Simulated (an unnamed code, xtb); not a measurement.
One start relaxed at several levels (xtb for GFN2-xTB, else the unnamed code in def2-TZVP; the unnamed code runs restricted): C3H6Ge (intended: SMILES C#C[CH2][GeH3]), all coordinates scaled by 0.85.

```xyz
10

C     -0.3560     1.6221    -1.1821
C      0.1340     0.8636    -0.6975
C      0.7298    -0.0567    -0.1098
Ge    -0.3483    -0.9274     0.7920
H     -0.7863     2.2878    -1.6074
H      1.3901     0.3072     0.4565
H      1.1373    -0.6231    -0.7440
H      0.2868    -1.9006     1.4125
H     -1.2704    -1.4367     0.0007
H     -0.9170    -0.1363     1.6789
```
Charge 0, spin multiplicity 1.

Bonds are judged by distance (1.2 times the sum of covalent radii, 1.32 for bridging hydrogen, 1.5 where pieces are held stiffly; atoms across a flat four-ring of two O, N, S or halogen bridges, and doubly bridged s-block atoms, are not joined).

```tsv
level	first stationary point	lowering from it (kcal/mol)	final structure	point group	C–C bonds (Å)	C–Ge bonds (Å)	C–H bonds (Å)	lowest mode (cm⁻¹)	rough cost (core-s, shared machine)
GFN2-xTB	minimum	0.0	same bonds	Cs	1.197 to 1.442	1.982	1.049 to 1.094	109	-
PBE	minimum	0.0	same bonds	Cs	1.213 to 1.445	1.997	1.070 to 1.101	111	400
PBE0	minimum	0.0	same bonds	Cs	?	?	?	?	700
```

Task: Estimate the withheld PBE0 entries.

Result: 
- PBE0, C–C bonds (Å): 1.202 to 1.443
- PBE0, C–Ge bonds (Å): 1.978
- PBE0, C–H bonds (Å): 1.064 to 1.093
- PBE0, lowest mode (cm⁻¹): 115
